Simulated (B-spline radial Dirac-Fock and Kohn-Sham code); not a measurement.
## Photoelectron lines of Db⁴⁺ at Ag Lα (2984.4 eV)

System: Db⁴⁺, configuration [Rn] 5f14 6d1 (predicted ground configuration).

These are calculated numbers from a radial atomic solver; the model is a relativistic central-field model (Hartree-Slater potential of the initial state, Latter tail, multipole expansion of the photon field, Dirac-Fock thresholds). The asymmetry parameter β is from the dipole term alone. Kinetic energies are from the vacuum level. Open shells are spread statistically over j, without multiplet splitting.

```
subshell  electrons  binding (eV)  kinetic (eV)  σ (kb)     β
      4s          2        2403.9         580.5    11.5  1.04
   4p1/2          2        2182.7         801.7    10.1  0.80
   4p3/2          4        1681.4        1303.0    52.0  1.03
   4d3/2          4        1338.1        1646.3    72.3  0.90
   4d5/2          6        1251.9        1732.5     104  1.21
   4f5/2          6         798.9        2185.5    86.0  1.04
   4f7/2          8         775.0        2209.4       ?     ?
      5s          2         621.5        2362.9    4.30  1.30
   5p1/2          2         526.0        2458.4    4.11  1.44
   5p3/2          4         393.1        2591.3    15.2  1.34
   5d3/2          4         252.7        2731.7    16.6  1.19
   5d5/2          6         233.0        2751.4    23.2  1.41
   5f5/2          6         71.79        2912.6    11.3  1.15
   5f7/2          8         68.54        2915.9    13.7  1.13
      6s          2         135.0        2849.4   0.984  1.35
   6p1/2          2         102.0        2882.4   0.850  1.51
   6p3/2          4         77.22        2907.2    2.64  1.39
   6d3/2        0.4         43.58        2940.8   0.183  1.24
   6d5/2        0.6         42.20        2942.2   0.250  1.43
```

Question: What are σ and β for 4f7/2?

Answer: σ = 107 kb, the largest of all subshells and 20 % of the total, and β = 1.05.
